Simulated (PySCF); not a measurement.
Someone meant to run BLYP/6-31G, TDA (PySCF) on AsF₃, charge -1, doublet, geometry from GFN2-xTB (a state made from the parent by changing its charge; the spin is typed, not shown lowest) (in this run its highest filled SCF level lies above zero, so its values depend strongly on the basis, on diffuse functions most of all).

Input for PySCF:
```python
from pyscf import gto, scf, dft, tdscf

mol = gto.Mole()
mol.atom = '''
    F    -0.19021477   -2.01491547    0.05902541
    As   -0.33383984    0.01620001    0.04310150
    F     1.42046161   -0.06892974   -0.18339341
    F    -0.00616741    2.02444517   -0.03367084
'''
mol.basis = '6-31g'
mol.charge = -1
mol.spin = 1
mol.verbose = 4
mol.build()

mf = dft.UKS(mol)
mf.xc = 'blyp'
mf.max_cycle = 2
mf.kernel()
td = mf.TDA()
td.nstates = 5
td.kernel()
td.analyze()
```

It wrote (shortened):

```
** Excitation energies and oscillator strengths **
Excited State   1:      0.25485 eV   4865.07 nm  f=0.0000
      28a ->   32a     -0.24300
      28b ->   32b      0.10483
      30b ->   31b      0.96351
Excited State   2:      0.36361 eV   3409.82 nm  f=0.0000
      28a ->   33a     -0.12036
      29b ->   31b      0.99013
Excited State   3:      0.61135 eV   2028.02 nm  f=0.0012
      29a ->   33a      0.19400
      30a ->   32a      0.70929
      28b ->   31b     -0.62156
      30b ->   32b     -0.24461
Excited State   4:      0.99069 eV   1251.50 nm  f=0.0017
      29a ->   33a      0.13085
      30a ->   32a     -0.29551
      28b ->   31b     -0.57432
      30b ->   32b      0.74030
Excited State   5:      1.23231 eV   1006.11 nm  f=0.0001
      31a ->   32a     -0.96940
      27b ->   31b      0.23270

** Transition electric dipole moments (AU) **
state          X           Y           Z        Dip. S.      Osc.
  1         0.0000      0.0000      0.0000      0.0000      0.0000
  2         0.0027      0.0004      0.0211      0.0005      0.0000
  3         0.0130      0.2853     -0.0066      0.0816      0.0012
  4         0.0121      0.2653     -0.0061      0.0706      0.0017
  5         0.0073      0.0010      0.0559      0.0032      0.0001

** Transition velocity dipole moments (imaginary part, AU) **
state          X           Y           Z        Dip. S.      Osc.
  1        -0.0000     -0.0000     -0.0000      0.0000      0.0000
  2         0.0018      0.0002      0.0137      0.0002      0.0095
  3        -0.0034     -0.0751      0.0017      0.0057      0.1677
  4        -0.0037     -0.0804      0.0018      0.0065      0.1187
  5        -0.0023     -0.0003     -0.0177      0.0003      0.0047

** Transition magnetic dipole moments (imaginary part, AU) **
state          X           Y           Z
  1         0.2291     -0.0122     -0.0296
  2         0.0319      0.6926     -0.0160
  3        -0.0368     -0.0048     -0.2830
  4        -0.0373     -0.0049     -0.2873
  5        -0.0275     -0.6050      0.0139
```

Q: Diagnose this run.

A: The response ran on an unconverged SCF. The run doesn't converge: `WARN: Ground state SCF is not converged`. Mend: converge the SCF first.
```diff
 mf.xc = 'blyp'
-mf.max_cycle = 2
 mf.kernel()
```
The mended run converges to -2535.08025 Eh.
